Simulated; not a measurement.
The numbers below are computed, except where a source is named.
Pu84+, configuration [Ne]. Code: a radial shooting solver on a logarithmic mesh with Libxc functionals. Model: scalar-relativistic Kohn-Sham, r2SCAN, spin-polarised, spherical densities, finite nucleus; meta-GGA in the generalised Kohn-Sham scheme; Fermi nuclear charge, rms radius 5.8948 fm.

Unscreened Slater integrals over Kohn-Sham orbitals (hartree). They are taken over the spin-up orbitals.

integral,value
"F0(2p,2p)",17.854
"F2(2p,2p)",8.3911
"F0(2p,2s)",17.034
"G1(2p,2s)",9.9291
"F0(2p,1s)",24.479
"G1(2p,1s)",4.6073
"F0(2s,2s)",16.566
"F0(2s,1s)",23.762
"G0(2s,1s)",2.6023
"F0(1s,1s)",72.843

Run time: the calculation behind this took 0.07 s of wall time on one thread (processor not recorded).
